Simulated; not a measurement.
Consider the substitution at a C–C bond: `Cc1ccccc1C(=O)O` + `C[O][GeH]([OH])[F]` → `C[O][GeH]([F])[O]C` + `O=C(O)c1ccccc1`.

Gas-phase electronic energies from the program, PBE0-D4/def2-TZVP geometries. CCSD(T)/CBS adds triple-zeta CCSD(T) − MP2 to the extrapolated MP2 energy (def2 sets, frozen cores). Functionals use def2-TZVPP. B3LYP here is the variant with VWN-RPA as its local correlation; programs differ in this. For Ge outer-core shells are correlated without core-valence functions, which leaves a few kJ/mol of doubt a bond. Scalar relativity is left out up to krypton. One conformer a species, not always the lowest.

(1) Is it downhill or uphill in electronic energy at CCSD(T)/CBS, and by how much? (Estimate.)

(2) What do these levels give: r2SCAN-D4, B3LYP-D4, B2PLYP, PBE0, HF/def2-TZVPP, CCSD(T)/def2-TZVPP, HF/def2-QZVPP, MP2/def2-QZVPP, SCS-MP2/def2-QZVPP, HF/CBS(def2), MP2/CBS(def2), CCSD/CBS(def2)? (Estimate.)

Largest T1 diagnostic among the species: 0.014.

## Answers

(1) The calculation gave: Uphill: ΔE = +57.8 kJ/mol.

(2) The program gave: r2SCAN-D4 56.6, B3LYP-D4 50.8, B2PLYP 51.4, PBE0 55.0, HF/def2-TZVPP 35.6, CCSD(T)/def2-TZVPP 55.6, HF/def2-QZVPP 35.1, MP2/def2-QZVPP 64.5, SCS-MP2/def2-QZVPP 56.2, HF/CBS(def2) 35.1, MP2/CBS(def2) 65.6, CCSD/CBS(def2) 54.9 kJ/mol.

In def2-TZVPP, CCSD(T) changes the Hartree–Fock value by +20.1 kJ/mol (the triples alone add +3.0 kJ/mol) and MP2 changes it by +27.8 kJ/mol. The D4 term adds +5.3 kJ/mol with B3LYP and +3.1 kJ/mol with PBE0; it sums over pairs of atoms, weighted by their polarisabilities, and B3LYP, whose exchange is more repulsive, gets the larger term.

Wall-clock times of runs on species here (10 to 18 atoms): r2SCAN-D4/def2-TZVPP single point (4 runs), 2.7 to 6 s each on 2 threads, plus one NVIDIA H100 GPU for 3 of the runs; PBE0-D4/def2-TZVP vibrational analysis, 4.2 min on one NVIDIA H100 GPU, with 2 threads. The processor was AMD EPYC 7R13. The hosts and some GPUs were shared, so the times are rough. The program was a development build.
